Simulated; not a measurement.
`O[SiH](O)/C=C\[SiH2]F` + `N[Si](F)(Cl)Cl` → `F[SiH2]N[Si](F)(Cl)Cl` + `C=C[SiH](O)O`  (ligand exchange at the Si–C bond)

Computed with an electronic-structure code on PBE0-D4/def2-TZVP structures; ΔE is electronic, products minus reactants. CCSD(T)/CBS adds triple-zeta CCSD(T) − MP2 to the extrapolated MP2 energy (def2 sets, frozen cores). DFT in def2-TZVPP. B3LYP here is the variant with VWN-RPA as its local correlation; programs differ in this. Each species was taken in one conformer, which may not be the lowest.

`O[SiH](O)/C=C\[SiH2]F`:

Z-matrix (Å, degrees):
```
Si
O 1 1.651
C 1 1.848 2 101.0
O 1 1.638 2 113.4 3 -121.3
H 1 1.481 2 110.7 3 122.6
H 2 0.958 1 120.2 3 -159.1
C 3 1.338 1 122.5 2 6.8
H 3 1.090 1 119.0 2 -172.8
H 4 0.959 1 117.7 2 65.4
Si 7 1.874 3 129.7 1 1.3
H 7 1.093 3 117.9 1 -179.4
F 10 1.614 7 102.5 3 174.1
H 10 1.479 7 114.7 3 -72.7
H 10 1.480 7 114.6 3 60.9
```

`N[Si](F)(Cl)Cl`:

Z-matrix (Å, degrees):
```
Si
F 1 1.585
Cl 1 2.027 2 105.7
N 1 1.676 2 114.8 3 120.5
Cl 1 2.027 2 105.7 3 -119.0
H 4 1.005 1 122.5 2 -82.5
H 4 1.005 1 122.4 2 83.0
```

`F[SiH2]N[Si](F)(Cl)Cl`:

Cartesian coordinates in Å:
```
F 1.546 -1.511 1.470
Si 0.669 -0.179 1.450
N 0.436 0.395 -0.157
Si -0.804 0.035 -1.252
F -1.594 -1.206 -0.677
Cl -2.135 1.547 -1.477
Cl -0.065 -0.427 -3.080
H 1.430 0.845 2.197
H -0.644 -0.502 2.039
H 1.162 1.004 -0.513
```

`C=C[SiH](O)O`:

Z-matrix (Å, degrees):
```
Si
C 1 1.850
O 1 1.645 2 111.7
O 1 1.645 2 105.0 3 122.8
H 1 1.482 2 113.5 3 -116.0
C 2 1.331 1 123.3 3 -125.4
H 2 1.089 1 118.4 3 54.2
H 3 0.959 1 116.8 2 49.8
H 4 0.958 1 117.3 2 173.4
H 6 1.087 2 122.2 1 179.5
H 6 1.086 2 121.3 1 -0.5
```

CCSD(T)/CBS gives -69.0 kJ/mol.

(1) Another level gave -61.4 kJ/mol. Which?
A. PBE0-D4/def2-TZVPP
B. B3LYP-D4/def2-TZVPP
C. HF/def2-TZVPP
D. MP2/def2-TZVPP

Largest T1 diagnostic among the species: 0.012.

Answers

(1) A. PBE0-D4 -61.4, MP2/def2-TZVPP -70.8, HF/def2-TZVPP -83.1, B3LYP-D4 -66.3 kJ/mol.

In def2-TZVPP, CCSD(T) changes the Hartree–Fock value by +13.0 kJ/mol (the triples alone add +1.9 kJ/mol) and MP2 changes it by +12.3 kJ/mol. The D4 term adds +3.1 kJ/mol with B3LYP and +1.4 kJ/mol with PBE0; it sums over pairs of atoms, weighted by their polarisabilities, and B3LYP, whose exchange is more repulsive, gets the larger term.

CCSD(T)/CBS has its own doubt, a few kJ/mol and more with outer-core shells, so smaller differences from it don't rank the levels.

Wall times of runs on species here (7 to 14 atoms): PBE0-D4/def2-TZVPP single point (4 runs), 1.4 to 13 s each on 2 to 4 threads, plus one NVIDIA H100 GPU for one of the runs; B3LYP-D4/def2-TZVPP single point (4 runs), 2 to 19 s each on 2 to 4 threads, plus one NVIDIA H100 GPU for one of the runs; PBE0-D4/def2-TZVP relaxation (4 runs), 22 to 74 s each on 2 to 4 threads, plus one NVIDIA H100 GPU for 2 of the runs; PBE0-D4/def2-TZVP vibrational analysis (3 runs), 47 s to 2.1 min each on 2 to 4 threads, plus one NVIDIA H100 GPU for one of the runs. They ran on AMD EPYC 7R13 or Arm Neoverse V2 (where recorded). Some hosts and some GPUs were shared, so the times are rough. The program was a development build.
